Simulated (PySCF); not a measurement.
Highest occupied level (eV) of eight compounds of closed-shell metals: PBE beside PBE0, computed with PySCF for isolated molecules in the bases named; differences from unrounded values. The eight are the first of their class met in an unordered collection, after screening for sound electronic states; none was chosen by its value. Each molecule has one DFT geometry for both levels.

```json
[
 {"molecule": "C3H8AlCl, SMILES [Al]([CH2]C)([Cl])[CH3]", "basis": "def2-TZVP", "PBE0": "-7.57"},
 {"molecule": "Ga(Cl)2(OMe) (CH₃Cl₂GaO), SMILES C[O][Ga]([Cl])[Cl]", "basis": "def2-TZVP", "PBE0": "-8.48"},
 {"molecule": "Al(F)(Br)(Et) (C2H5AlBrF), SMILES C[CH2][Al]([F])[Br]", "basis": "def2-TZVP", "PBE0": "-8.30"},
 {"molecule": "BrGaH₃NO, SMILES [NH2][Ga]([OH])[Br]", "basis": "def2-TZVP", "PBE0": "-7.74"},
 {"molecule": "Al(Br)(Me)2 (C2H6AlBr), SMILES [CH3][Al]([Br])[CH3]", "basis": "def2-TZVP", "PBE0": "-7.78"},
 {"molecule": "Al2H4O4, SMILES [OH][Al]([OH])[Al]([OH])[OH]", "basis": "def2-TZVP", "PBE0": "-7.88"},
 {"molecule": "Al(Cl)(Me)(OSiH3) (CH6AlClOSi), SMILES [CH3][Al]([O][SiH3])[Cl]", "basis": "def2-TZVP", "PBE0": "-8.66"},
 {"molecule": "Ga(F)2(SeH) (F2GaHSe), SMILES [Ga]([SeH])([F])[F]", "basis": "def2-TZVPD", "PBE0": "-8.22"}
]
```

Q: Estimate the PBE values and say how PBE differs from PBE0 over the set. (Estimate from the structure and the level; the computed values follow.)

A: 
```tsv
molecule	PBE	difference
C3H8AlCl, SMILES [Al]([CH2]C)([Cl])[CH3]	-6.32	1.25
Ga(Cl)2(OMe) (CH₃Cl₂GaO), SMILES C[O][Ga]([Cl])[Cl]	-6.97	1.51
Al(F)(Br)(Et) (C2H5AlBrF), SMILES C[CH2][Al]([F])[Br]	-7.04	1.26
BrGaH₃NO, SMILES [NH2][Ga]([OH])[Br]	-6.31	1.43
Al(Br)(Me)2 (C2H6AlBr), SMILES [CH3][Al]([Br])[CH3]	-6.53	1.25
Al2H4O4, SMILES [OH][Al]([OH])[Al]([OH])[OH]	-6.79	1.09
Al(Cl)(Me)(OSiH3) (CH6AlClOSi), SMILES [CH3][Al]([O][SiH3])[Cl]	-7.24	1.42
Ga(F)2(SeH) (F2GaHSe), SMILES [Ga]([SeH])([F])[F]	-7.05	1.17
```
PBE lies below PBE0 in 0 and above it in 8 of the eight; the mean signed difference is 1.30 and the largest 1.51 eV.
